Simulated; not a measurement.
Start from `CC(F)[SiH2]F` and change one atom or group to get `CC(F)CF`.

PBE0-D4/def2-TZVP geometries, multiplicity 1. Each molecule was computed in one conformer, which needn't be the lowest.

```json
{"property": "size of the dipole moment (ωB97M-V/def2-TZVPP) / D", "`CC(F)[SiH2]F`": "2.21"}
{"property": "LUMO energy (B3LYP/def2-TZVPP) / eV", "`CC(F)[SiH2]F`": "-0.17"}
{"property": "HOMO energy (B3LYP/def2-TZVPP) / eV", "`CC(F)[SiH2]F`": "-8.28"}
{"property": "HOMO energy (ωB97M-V/def2-TZVPP) / eV", "`CC(F)[SiH2]F`": "-10.76"}
{"property": "size of the dipole moment (B3LYP/def2-TZVPP) / D", "`CC(F)[SiH2]F`": "2.24"}
{"property": "HOMO–LUMO gap (PBE0/def2-TZVPP) / eV", "`CC(F)[SiH2]F`": "8.55"}
```

Question: Give the same properties after the change, and the shifts. (Best estimate.)

Answer: Computed: 
```tsv
property	`CC(F)CF`	shift
size of the dipole moment (ωB97M-V/def2-TZVPP) / D	2.89	0.68
LUMO energy (B3LYP/def2-TZVPP) / eV	0.80	0.97
HOMO energy (B3LYP/def2-TZVPP) / eV	-9.06	-0.78
HOMO energy (ωB97M-V/def2-TZVPP) / eV	-11.68	-0.92
size of the dipole moment (B3LYP/def2-TZVPP) / D	2.90	0.66
HOMO–LUMO gap (PBE0/def2-TZVPP) / eV	10.43	1.88
```

With PBE0 the HOMO falls by 0.80 eV and the LUMO rises by 1.08 eV, so the gap widens by about 1.88 eV. PBE moves the HOMO by -0.56 eV and ωB97M-V by -0.92 eV. Dipoles are sizes alone; their direction can turn.

B3LYP here is the variant with VWN-RPA as its local correlation; programs differ in this.

Positive LUMOs are unbound, so they and the gaps depend on the basis.

Wall times of runs on species here (11 atoms): PBE0-D4/def2-TZVPP single point (2 runs), 1.7 to 2.3 s each; B97M-V/def2-TZVPP single point, 5.5 s; wB97M-V/def2-TZVPP single point (2 runs), 7 to 9 s each; PBE0-D4/def2-TZVP relaxation (2 runs), 13 to 19 s each; PBE0-D4/def2-TZVP vibrational analysis, 93 s. They ran on 4 threads of Arm Neoverse V2 (where recorded). Some hosts were shared, and the program was a development build.
